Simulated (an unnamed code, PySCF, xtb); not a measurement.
Gas-phase reaction R1 + R2 → P1, each structure at its B3LYP-D3(BJ)/def2-TZVP stationary point, reached from a drawn start (curvature not checked).
R1, H2O (SMILES O) (charge 0, multiplicity 1, Z-matrix in Å and degrees):
```
O
H 1 0.9627
H 1 0.9627 2 105.24
```
P1, H8O2Sn2 (SMILES [OH][SnH3].[OH][SnH3]) (charge 0, multiplicity 1):
```xyz
12

Sn    -1.74663    -0.47711     0.95693
H     -2.83952    -1.63771     1.60928
H     -1.85722    -0.42814    -0.74015
H     -1.91743     1.01955     1.75064
O      0.05624    -1.25741     1.38262
H      0.03954    -1.88072     2.11465
Sn     1.51068     0.85318    -1.65079
H      1.21006     2.36955    -2.37092
H      0.70398    -0.41908    -2.46533
H      3.18161     0.52385    -1.47586
O      0.71774     1.04449     0.15903
H      0.94104     0.28964     0.72989
```
R2: H6OSn2 (SMILES [SnH3][O][SnH3]), charge 0, multiplicity 1.

P less R. No zero-point or thermal terms; no spin–orbit coupling. One arrangement of each flexible species, with no search for the lowest. No counterpoise correction.

Programs: the unnamed code with Gaussian orbitals; PySCF for the D3/D4 terms; xtb for the GFN methods. No computed number here is a measurement. Elements past Kr take the def2 small-core potentials, without spin–orbit coupling.

### Question
One of these levels gives -25.1 kJ/mol for the reaction energy. Which one is it?
A. GFN1-xTB
B. r2SCAN-D4/def2-TZVPPD
C. B3LYP-D4/def2-TZVPPD
D. PBE/def2-TZVPPD

### Answer
B, r2SCAN-D4/def2-TZVPPD. The others give -18.2 (GFN1-xTB), -19.9 (PBE/def2-TZVPPD), -23.2 (B3LYP-D4/def2-TZVPPD)
